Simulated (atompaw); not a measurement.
# PBE PAW (atompaw) dataset for manganese (Mn), scalar-relativistic all-electron reference.

```json
{
  "Element": "manganese (Mn)",
  "Generator": "atompaw 4.2.0.5",
  "Type": "PAW",
  "Functional": "PBE",
  "Relativity": "scalar-relativistic",
  "Frozen core": "[Ar]",
  "Valence charge": "7",
  "Reference configuration": "3d6 4s1 4p0",
  "Partial waves": "4s (bound): rc 2.90 bohr; 4s channel at 0.65 Ry: rc 2.90 bohr; 4p (bound, empty): rc 2.90 bohr; 4p channel at 0.65 Ry: rc 2.90 bohr; 3d (bound): rc 1.75 bohr; 3d channel at 0.1 Ry: rc 1.75 bohr; 4f channel at -0.1 Ry: rc 2.55 bohr",
  "Local potential": "bessel scheme, radius 2.40 bohr",
  "Core correction": "smooth core density matched at 2.30 bohr",
  "Augmentation charge": "sinc compensation charge, radius 2.80 bohr; PAW radius 2.90 bohr; waves and projectors: custom polynom vanderbiltortho"
}
```

All-electron outer shells of the reference configuration (PBE, scalar-relativistic, ld1.x):

```csv
shell,level (eV),outermost node (bohr),outermost maximum (bohr)
3s,-81.62,0.34,0.74
3p,-50.47,0.31,0.75
4s,-4.13,1.06,2.63
3d,-3.37,–,0.77
4p,-0.93,1.18,3.83
```

Problem. Estimate the cutoffs (Ry, on a coarse ladder) from which the occupation-weighted sum of valence levels, in a spherical-Bessel basis at the reference potential, stays within 10 and 1 mRy of its value at 400 Ry.

Solution. 35 Ry and 55 Ry.

Problem. What does a ghost test show?

Solution. No extra level below or beside the all-electron valence levels (s, p, d, f tested).

Problem. Is the overlap operator S = 1 + Σ q|β⟩⟨β| positive definite (Bessel basis up to 400 Ry)?

Solution. Yes: its lowest eigenvalue is 0.22 (s channel).

Problem. Which valence shell sets the plane-wave cutoff?

Solution. 3d: its level needs 45 Ry to come within 1 mRy, against 6 Ry for 4s.

The atompaw run behind this took 4.3 s of wall time on one thread (processor not recorded).
